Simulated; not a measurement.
What each rung costs, and what it gives

Saddle point of CH₄BFO, closed shell (CH₄BFO ([CH3][B]([OH])[F]) → CH₃BO ([CH3][B][O]) + HF; bonds formed: F2–H4; bonds broken: B1–F2, O3–H4), PBE0-D4/def2-TZVP structure:

```
atom    x (Å)    y (Å)    z (Å)
  B1  -0.4218   0.0421  -0.3686
  F2   0.6018  -0.8665  -1.5035
  O3  -1.3550   0.1243  -1.2113
  H4  -0.3983  -0.5564  -1.8477
  C5   0.2613   0.2738   0.9828
  H6  -0.3943   0.8310   1.6534
  H7   1.1898   0.8329   0.8477
  H8   0.5165  -0.6811   1.4475
```

Barriers are electronic and count from the start structure reached by relaxing down the imaginary mode.

Basis: as named in each row; cores frozen in the correlated methods. B3LYP uses VWN-RPA correlation. Extrapolation: Hartree–Fock as exp(−7.88 √X), correlation as X^−2.97.

Times are rough, for one single point on 2 threads of a shared host (Arm Neoverse V1).

The estimate by CCSD(T) at an estimated basis limit (MP2 extrapolated from triple and quadruple zeta, plus CCSD(T) − MP2 in triple zeta) is 2.481 eV.

```csv
method,basis,time (s),barrier (eV),method less estimate
SPW92,def2-TZVPP,1,2.119,-0.362
PBE-D4,def2-TZVPP,2,2.158,-0.324
BLYP-D4,def2-TZVPP,2,2.196,-0.285
B3LYP-D4,def2-TZVPP,2,2.401,-0.080
PBE0-D4,def2-TZVPP,2,2.414,-0.067
BHLYP-D4,def2-TZVPP,2,2.684,0.203
CAM-B3LYP-D4,def2-TZVPP,2,2.458,-0.023
r2SCAN-D4,def2-TZVPP,3,2.354,-0.127
B2PLYP,def2-TZVPP,4,2.416,-0.065
r2SCAN0-D4,def2-TZVPP,4,2.525,0.044
PBE-QIDH,def2-TZVPP,4,2.524,0.043
RPA on PBE,def2-TZVPP,4,2.418,-0.063
wB97X-V,def2-TZVPP,6,2.461,-0.020
wB97M-V,def2-TZVPP,7,2.411,-0.070
B97M-V,def2-TZVPP,8,2.525,0.043
MP2,def2-QZVPP,14,2.403,-0.078
CCSD(T),def2-TZVPP,50,2.482,0.000
```

All methods are single points on the PBE0-D4 structures.

T1 diagnostic: at most 0.015.

Labels in which every atom is bracketed show which atoms are joined, not bond orders.
